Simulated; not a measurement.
Basis sets compared for Me2Te2 (C2H6Te2). Total charge 0; singlet. Geometry r2SCAN-D4/def2-SVP. The program on 4 threads of Arm Neoverse V2 on a shared host; times are rough, and most runs start from earlier orbitals.

```xyz
10

C    -1.081   -0.669    1.864
Te   -0.967   -1.682   -0.063
Te    1.525   -0.907   -0.788
C     1.015    0.974   -1.764
H    -2.043   -0.960    2.313
H    -1.049    0.418    1.717
H    -0.252   -1.005    2.498
H     1.957    1.391   -2.151
H     0.322    0.777   -2.591
H     0.572    1.664   -1.035
```

In the def2 sets Te takes a core potential; there is no spin–orbit coupling.

Binding counts from free atoms (C triplet, Te triplet, H doublet) in the same basis, without a counterpoise term.

| level | functions | energy (Eh) | HOMO (eV) | LUMO (eV) | binding per atom (eV) | wall time |
| --- | --- | --- | --- | --- | --- | --- |
| PBE-D4/def2-SVP | 110 | -615.6930 | -4.99 | -2.28 | 3.46 | 0.75 s |
| PBE0-D4/def2-SVP | 110 | -615.7445 | -6.05 | -1.57 | 3.40 | 1.2 s |

(1) Estimate the rows for PBE-D4/def2-TZVP, PBE0-D4/def2-TZVP.

Results:

(1) 
```tsv
level	functions	energy (Eh)	HOMO (eV)	LUMO (eV)	binding per atom (eV)	wall time
PBE-D4/def2-TZVP	198	-615.8097	-5.11	-2.36	3.47	1.6 s
PBE0-D4/def2-TZVP	198	-615.8570	-6.12	-1.62	3.40	2.3 s
```
